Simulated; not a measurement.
Es, configuration [Rn] 5f11 7s2. Calculated with a radial shooting solver on a logarithmic mesh with Libxc functionals: Dirac Kohn-Sham, PBE, spin-unpolarised, spherical densities, point nucleus; open shells fill j = l - 1/2 first.

Unscreened Slater integrals over Kohn-Sham orbitals (eV). Large and small components are both included.

| integral | value |
|---|---|
| F0(5f7/2,5f7/2) | 21.062 |
| F2(5f7/2,5f7/2) | 10.195 |
| F4(5f7/2,5f7/2) | 6.5898 |
| F6(5f7/2,5f7/2) | 4.8170 |
| F0(5f7/2,7s1/2) | 8.0787 |
| G3(5f7/2,7s1/2) | 0.43795 |
| F0(5f7/2,5f5/2) | 21.487 |
| F2(5f7/2,5f5/2) | 10.431 |
| F4(5f7/2,5f5/2) | 6.7517 |
| G2(5f7/2,5f5/2) | 10.414 |
| G4(5f7/2,5f5/2) | 6.7428 |
| G6(5f7/2,5f5/2) | 4.9327 |
| F0(5f7/2,6p3/2) | 16.231 |
| F2(5f7/2,6p3/2) | 6.8741 |
| G2(5f7/2,6p3/2) | 4.4560 |
| G4(5f7/2,6p3/2) | 3.2542 |
| F0(7s1/2,7s1/2) | 6.3163 |
| F0(7s1/2,5f5/2) | 8.1058 |
| G3(7s1/2,5f5/2) | 0.39179 |
| F0(7s1/2,6p3/2) | 7.8446 |
| G1(7s1/2,6p3/2) | 0.92817 |
| F0(5f5/2,5f5/2) | 21.934 |
| F2(5f5/2,5f5/2) | 10.690 |
| F4(5f5/2,5f5/2) | 6.9317 |
| F0(5f5/2,6p3/2) | 16.421 |
| F2(5f5/2,6p3/2) | 6.8220 |
| G2(5f5/2,6p3/2) | 4.2478 |
| G4(5f5/2,6p3/2) | 3.1303 |
| F0(6p3/2,6p3/2) | 14.260 |
| F2(6p3/2,6p3/2) | 7.7319 |

Time and hardware: the run behind this needed 0.18 s of wall time on one thread of Intel Xeon 6975P-C. The host was shared with other jobs, which can slow a run.
